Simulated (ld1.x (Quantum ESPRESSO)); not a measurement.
Before and after: TM potential for mendelevium (Md)

ld1.x (Quantum ESPRESSO) 7.5 input, shortened:

```
&input
   title='Md', zed=101., rel=1, dft='PBE', iswitch=3,
   config='[Rn] 5f13 6d0 7s2 7p0'
 /
 &inputp
   pseudotype=2, tm=.true., lloc=0,
   nlcc=.false.
 /
4
6P  2  1   6.00   0.00  2.20  2.20  0.0
6D  3  2   0.00   0.00  3.70  3.70  0.0
5F  4  3  13.00   0.00  1.35  1.35  0.0
6S  1  0   2.00   0.00  1.20  1.20  0.0
 &test
   configts(1)='5f13 6s2 6p6 6d0 7s2 7p0'
 /
```

Occupied shells without a wave of their own: 7s. They enter only through the test configuration that unscreens the potential.

Change: all radii scaled by about 1.07 (s 1.28, p 2.34, d 3.94, f 1.44 bohr).

Cutoffs: the cutoffs (Ry, on a coarse ladder) from which the occupation-weighted sum of valence levels, in a spherical-Bessel basis at the reference potential, stays within 10 and 1 mRy of its value at 400 Ry; they do not see the model core or the augmentation charge, which bear on the density cutoff. Errors are all-electron minus pseudo energies relative to the spin-unpolarised reference configuration.

How do hardness, ghosts and transferability respond?

The potential gets neither clearly harder nor softer (160 Ry and 260 Ry → 160 Ry and 260 Ry); the f channel sets the loose cutoff, while the largest relative change is in p, which becomes softer; of the 7 tests that both files solve, the error grows in 0 and shrinks in 1 by more than 15 % and 0.3 meV (median size 79.1 → 76.4 meV); neither file shows a bound ghost.

```tsv
quantity	base	changed
cutoff, loose	160 Ry	160 Ry
cutoff, tight	260 Ry	260 Ry
loose cutoff by channel (10 mRy a level)	p 15 Ry, f 140 Ry, s 70 Ry	p 12 Ry, f 140 Ry, s 70 Ry
bound ghosts	none	none
largest miss of a reference level, eV	0.05	0.05
error for 5f13 6s2 6p6 6d0 7s1 7p0, meV [ΔE 6.81 eV]	-79	-76
error for 5f13 6s2 6p6 6d0 7s0 7p0, meV [ΔE 19.59 eV]	-208	-201
error for 5f12 6s2 6p6 6d0 7s0 7p0, meV [ΔE 47.55 eV]	-246	-218
error for 5f13 6s2 6p6 6d0.5 7s1.5 7p0, meV [ΔE 1.85 eV]	-29	-28
error for 5f13 6s2 6p5 6d0 7s2 7p0, meV [ΔE 30.44 eV]	-67	-67
error for 5f13 6s2 6p6 6d0 7s1 7p1, meV [ΔE 3.46 eV]	-43	-35
error for 5f12 6s2 6p6 6d1 7s1 7p0, meV [ΔE 14.78 eV]	-101	-109
```

Base: The 7s level has no wave, so the channel is fitted at the deeper level alone: the likely source of the large errors. Changed file: The 7s level has no wave, so the channel is fitted at the deeper level alone: the likely source of the large errors.

Of two timed runs behind this, the shorter took 3.8 s of wall time and the longer 5.6 s, on one thread (processor not recorded).
